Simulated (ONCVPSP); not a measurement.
# Building the ONCV potential for Ra (Z = 88) (PBE, fully relativistic).

Ra (Z = 88), optimised norm-conserving Vanderbilt (ONCV), made with ONCVPSP 4.0.1 (PBE, fully relativistic). Core [Xe] 4f14 5d10, reference 6s2 6p6 (charge +2). Waves: 6s: rc 1.70 bohr, ncon 4, nbas 8, qcut 3.5 1/bohr, 2 projectors, debl 2.5 Ha; 6p: rc 2.20 bohr, ncon 4, nbas 8, qcut 3.5 1/bohr, 2 projectors, debl 3.5 Ha; d scattering state at 0.06 Ha: rc 1.75 bohr, ncon 3, nbas 6, qcut 6.3 1/bohr, 2 projectors, debl 2.5 Ha. Local part: polynomial inside 1.25 bohr (lpopt 1, dvloc0 0 Ha). Core correction: none.

Open shells are filled in proportion to 2j + 1.

All-electron outer shells of the reference configuration (PBE, scalar-relativistic, ld1.x):

```json
{"shell": "6p", "level (eV)": "-28.66", "outermost node (bohr)": "0.98", "outermost maximum (bohr)": "1.82"}
```

Problem. Estimate the cutoffs (Ha) at which the residual kinetic energy of the hardest occupied pseudo-wave falls to 1 and 0.1 mHa per electron.

Solution. 52 Ha and 62 Ha.

Problem. What does a ghost test show?

Solution. Ghosts flagged at negative energy: s at -54.2 eV, d5/2 at -66.3 eV, d3/2 at -69.0 eV; GHOST(+) flagged for p3/2 at 53.8 eV, p1/2 at 80.3 eV. A true bound ghost makes a file unfit for plane-wave use.

Problem. Which valence shell sets the plane-wave cutoff?

Solution. 6s: 52 Ha for 1 mHa per electron, against 21 Ha for 6p.

Problem. Tests: 6s2 6p6 7s2; 6s2 6p6 7s1; 6s2 6p6 7s1.5; 6s2 6p6 7p1. Which has the largest error in its energy relative to the reference configuration, and how large is it?

Solution. 6s2 6p6 7p1, with +4.5 meV (all-electron minus pseudo) on -7.13 eV.

The ONCVPSP run behind this took 4.6 s (wall time) on one thread (processor not recorded).
